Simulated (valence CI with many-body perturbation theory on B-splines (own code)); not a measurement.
Basis-set convergence for Lv XLIV

Calculated by valence CI with perturbative core correlation (CI+MBPT): five valence electrons over a frozen Dirac-Fock core [Xe] 4f14, a basis of 7 s, 7 p, 8 d, 6 f, 4 g, 1 h functions for each j, with the one-electron correlation potential Σ1 (screened to all orders), the two-electron term Σ2, the three-electron term Σ3, Breit, model QED; selected single and double excitations, second order for the rest, scaled by the run's own slope (own B-spline code, finite nucleus).

The last digits are not significant, and no measured levels were compared; by estimate large intervals hold to a few tenths of a per cent, small ones and those within an open d or f shell to about a per cent. Among the levels kept, up to 270 cm⁻¹ of a level comes from second order outside the variational space, and about a tenth of that is noise between levels of different J, which matters for small intervals. The list stops below the first excitations out of the core. Only levels of the ground parity were solved; by the run's estimate the other parity begins above the list, which can be wrong where configurations are misplaced. The start configuration was taken from a lighter ion of the sequence.

The reference run has the lowest level (5d3/2^4 5d5/2) J=5/2 and an ionisation energy of 1650.35 eV. Its largest variational space holds 20000 state functions.

Levels are named by their leading jj configuration (3d3/2^4 stands for four electrons in 3d with j = 3/2), which in mixed levels can hold well under half, so a name can repeat and another be missing. Letters in brackets count levels of one name in rising energy.

Changed runs:
A. basis 6 s, 6 p, 5 d, 5 f, 1 g
B. basis 5 s, 5 p, 4 d, 4 f

Excitation energies of the reference run in cm⁻¹, and shifts in cm⁻¹:

```tsv
Level	Reference	A	B
(5d3/2^3 5d5/2^2) J=5/2 [a]	358129	-307	-823
(5d3/2^3 5d5/2^2) J=7/2 [a]	389560	-191	+213
(5d3/2^3 5d5/2^2) J=3/2 [a]	394144	-82	+203
(5d3/2^3 5d5/2^2) J=11/2	397660	+4.8	+362
(5d3/2^3 5d5/2^2) J=9/2	410434	-115	+814
(5d3/2^3 5d5/2^2) J=5/2 [b]	420393	-77	+1240
(5d3/2^3 5d5/2^2) J=7/2 [b]	431382	-50	+1361
(5d3/2^3 5d5/2^2) J=1/2	432663	-6.1	+1500
(5d3/2^3 5d5/2^2) J=3/2 [b]	482546	+207	+2244
(5d3/2^2 5d5/2^3) J=5/2 [a]	743881	-407	-921
(5d3/2^2 5d5/2^3) J=7/2 [a]	769892	-341	+10
(5d3/2^2 5d5/2^3) J=11/2	775059	-181	+97
Ionisation energy (eV)	1650.35	-0.08	-0.26
```

Timing: 3 timed runs behind this took 62 s to 2.8 min of wall time each, on one thread of Arm Neoverse V1. The hosts were shared with other jobs, which can slow a run.
